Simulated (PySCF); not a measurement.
# Spin-rotation constants: `CN([SiH3])C(=S)C#N`, C3H6N2SSi

Geometry (Å), atoms numbered from 1 in this order:
```xyz
13

C     0.2443    1.2792   -0.6755
N    -0.0761    0.0247   -0.0386
Si   -1.7309   -0.6068    0.1379
C     0.8687   -0.7405    0.4972
S     0.4740   -2.1635    1.2440
C     2.2396   -0.3931    0.4600
N     3.3661   -0.1748    0.4676
H    -0.1031    2.1107   -0.0592
H     1.3206    1.3736   -0.8206
H    -0.2530    1.3336   -1.6431
H    -1.8243   -1.8547   -0.6026
H    -2.4692    0.4628   -0.5389
H    -2.0610   -0.6506    1.5540
```

Theory: PySCF, GIAO CAM-B3LYP/pcSseg-1 magnetisability, rotational g tensor and spin-rotation constants, non-relativistic, gas phase. Geometry: GFN2-xTB.

(1) Give the nuclear spin-rotation constants along the inertial axes (H = +C I·J) beside the isotropic shieldings.

(2) How do the rotational constants and the g tensor change when H8, H9, H10, H11, H12, H13 are replaced by deuterium?

## Answers

(1) Rotational constants 2.6020, 1.5509, 0.9896 GHz. A star marks the isotopologue with that one atom substituted, in its own axes.
```csv
atom,isotope,Caa (kHz),Cbb (kHz),Ccc (kHz),mean (kHz),σ (ppm)
N2,14N,0.293,0.211,0.051,0.185,97.8
N7,14N,0.221,0.330,0.219,0.257,-67.2
H8,1H,-0.260,-0.128,0.006,-0.127,28.5
H9,1H,0.078,-0.120,-0.116,-0.053,27.7
H10,1H,-0.174,-0.113,-0.036,-0.108,28.5
H11,1H,-0.222,-0.090,0.008,-0.102,26.8
H12,1H,-0.109,-0.004,-0.099,-0.071,27.5
H13,1H,-0.222,-0.092,0.009,-0.102,26.8
C1,13C*,0.505,0.214,0.193,0.304,144.6
Si3,29Si*,-1.389,-0.884,-0.566,-0.946,408.9
C4,13C*,1.734,0.608,0.188,0.844,-12.6
S5,33S*,1.414,1.173,0.236,0.941,-52.5
C6,13C*,-0.013,0.649,0.453,0.363,69.9
```
For the geometry as given, no vibrational averaging.

(2) Constants 2.2880, 1.4407, 0.9140 GHz; g -0.0368, -0.0310, -0.0145, against -0.0414, -0.0331, -0.0154 before.

The PySCF run behind this (13 atoms in its input) took 56 s (wall time) on one thread of Arm Neoverse N1, with a peak memory of 0.8 GiB. The host was shared, so the time is rough.
